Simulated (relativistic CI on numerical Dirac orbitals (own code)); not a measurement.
## U5+: M4,5 absorption edge

Computed with this model: Dirac-Coulomb-Breit CI, separate exchange-only KLI orbitals for each configuration, model QED, valence Slater integrals scaled by 0.7, multiplet model of core-to-valence dipole absorption; configurations [Rn] 5f → [Ar] 3d9 4s2 4p6 4d10 4f14 5s2 5p6 5d10 5f2 6s2 6p6; 300 K; Lorentzian 1.8 eV and Gaussian 0.5 eV FWHM. Energies are those of the free ion, without screening or charge transfer. The branching ratio is the share of the lower-energy edge in the whole absorption, uncertain by about 0.02 where the edges overlap. S is read from ⟨S²⟩ = S(S + 1).

free ion: ground-state S = 0.50, centroid 3619.51 eV, branching ratio 0.651. Peaks (eV, height): 3559.0 (100), 3732.8 (52).

The statistical ratio of this edge is 3/5 = 0.600. Values above it arise where the holes sit mainly in the j = l + 1/2 valence subshell or the ground state has high spin; values below it where core-valence Coulomb terms move weight to the upper edge, as in nearly empty shells. At deep edges of heavy elements the radial integrals of the two core levels differ, which raises the baseline.

Strongest unbroadened transitions for free ion:

| Energy (eV) | Relative strength |
| --- | --- |
| 3557.60 | 10.0 |
| 3557.92 | 13.1 |
| 3558.24 | 57.2 |
| 3558.44 | 50.2 |
| 3558.77 | 22.0 |
| 3558.95 | 10.1 |
| 3559.21 | 100.0 |
| 3559.31 | 66.1 |
| 3559.36 | 75.1 |
| 3559.79 | 11.5 |
| 3731.88 | 9.2 |
| 3732.00 | 43.0 |
| 3732.39 | 18.4 |
| 3732.58 | 35.3 |
| 3732.78 | 18.4 |
| 3732.98 | 60.6 |
| 3733.02 | 10.5 |
| 3734.23 | 18.7 |
